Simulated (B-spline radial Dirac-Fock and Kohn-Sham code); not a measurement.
## Relativistic shifts of the levels of Ra¹⁸⁺

System: Ra¹⁸⁺, configuration [Xe] 4f14 5d2.

Both columns are ΔSCF binding energies of the configuration average from a radial atomic solver: non-relativistic Hartree-Fock with a point nucleus, and Dirac-Fock with a finite nucleus and the Coulomb interaction alone, averaged over the two j levels with weights 2j+1.

```
shell  Hartree-Fock (eV)  Dirac-Fock (eV)  shift (eV)  shift (%)
   1s            92515.5         104937.3   +12421.71     +13.43
   2s            16320.2          19719.7    +3399.54     +20.83
   2p            15750.9          16915.4    +1164.51      +7.39
   3s             4366.6           5235.9     +869.29     +19.91
   3p             4092.0           4425.1     +333.07      +8.14
   3d             3584.5           3559.4      -25.17      -0.70
   4s             1366.0           1599.0     +233.06     +17.06
   4p             1240.1           1325.7      +85.55      +6.90
   4d             1007.3            999.0       -8.25      -0.82
   4f              687.6            659.6      -27.90      -4.06
   5s              546.7            607.8      +61.17     +11.19
   5p              492.1            513.0      +20.96      +4.26
   5d              406.5            403.7       -2.80      -0.69
```

Relativity binds 1s, 2s, 2p, 3s, 3p, 4s, 4p, 5s, 5p more strongly, among those listed most of all 2s in relative terms, and 3d, 4d, 4f, 5d more weakly, because the contracted s and p shells screen the nucleus better.

Values without a named source are computed, but for edge energies of neutral atoms, which are taken from tables.
